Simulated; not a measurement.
Starting geometry of a relaxation: GeF2(OH)2, start shape: tetrahedral.

```xyz
7

Ge     0.1758     0.0000     0.4319
F      0.1758     0.0000     2.2219
F      1.8634     0.0000    -0.1647
O     -0.7109     1.5358    -0.1951
H     -0.3966     1.8706    -1.0495
O     -0.7109    -1.5358    -0.1951
H     -0.3966    -1.8706    -1.0495
```
Charge 0, spin multiplicity 1.

What does the optimisation end at, by PBE0/def2-TZVP, restricted?

After 28 energy evaluations the energy has fallen by 19.4 kcal/mol and the intended bonds are there, in a shape that is tetrahedral. The end point (C2v): first-order saddle, 110i cm⁻¹. The lowest imaginary mode moves mainly H7, H5. The symmetry of the start probably held the run here.
Pushed off the saddle, the structure relaxes by a further 0.11 kcal/mol and now the bonds are those of the previous point, in a shape that is tetrahedral (now against before: another conformation, F–Ge–O–H torsions 29/87° against 57/58°). The end point (C2): minimum.

Final geometry:
```xyz
7

Ge     0.1250     0.0000     0.0910
F      0.1826    -0.1243     1.8015
F      1.7704     0.1244    -0.3799
O     -0.7311     1.4077    -0.4444
H     -0.1695     2.1858    -0.5023
O     -0.6475    -1.4078    -0.5591
H     -0.5300    -2.1859    -0.0068
```

Bonds are judged by distance (1.2 times the sum of covalent radii, 1.32 for bridging hydrogen, 1.5 where pieces are held stiffly; atoms across a flat four-ring of two O, N, S or halogen bridges, and doubly bridged s-block atoms, are not joined).
